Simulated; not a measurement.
The numbers below are computed, except where a source is named.
The mean radii <r> (bohr) of the occupied orbitals of an atom or ion are listed with their occupations. Level of theory: Dirac Kohn-Sham, PBE, spin-unpolarised, spherical densities, point nucleus (a radial shooting solver on a logarithmic mesh with Libxc functionals).

| orbital | occ. | <r> |
|---|---|---|
| 1s1/2 | 2 | 0.01299 |
| 2s1/2 | 2 | 0.05371 |
| 2p1/2 | 2 | 0.04332 |
| 2p3/2 | 4 | 0.05398 |
| 3s1/2 | 2 | 0.1401 |
| 3p1/2 | 2 | 0.1314 |
| 3p3/2 | 4 | 0.1505 |
| 3d3/2 | 4 | 0.1295 |
| 3d5/2 | 6 | 0.1351 |
| 4s1/2 | 2 | 0.3036 |
| 4p1/2 | 2 | 0.3015 |
| 4p3/2 | 4 | 0.3388 |
| 4d3/2 | 4 | 0.3342 |
| 4d5/2 | 6 | 0.3451 |
| 4f5/2 | 6 | 0.3313 |
| 4f7/2 | 8 | 0.3367 |
| 5s1/2 | 2 | 0.6263 |
| 5p1/2 | 2 | 0.6492 |
| 5p3/2 | 4 | 0.7286 |
| 5d3/2 | 4 | 0.8076 |
| 5d5/2 | 6 | 0.8352 |
| 6s1/2 | 2 | 1.371 |
| 6p1/2 | 2 | 1.521 |
| 6p3/2 | 4 | 1.746 |
| 5f5/2 | 2.57143 | 1.231 |
| 5f7/2 | 3.42857 | 1.263 |

Name the element and its charge. Open shells, if any, are shared by 2j + 1.

Answer. Z = 95, americium, charge +3: Am3+ in [Rn] 5f6. The 1s radius gives Z: for a bare nucleus <r> = (2 gamma + 1)/(2Z) with gamma = sqrt(1 - (Z/c)^2), 0.01285 bohr for Z = 95, and screening makes it slightly larger (0.01299 here). The occupations add up to 92, and the charge is Z minus that.

The calculation behind this took 0.31 s on one thread (processor not recorded).
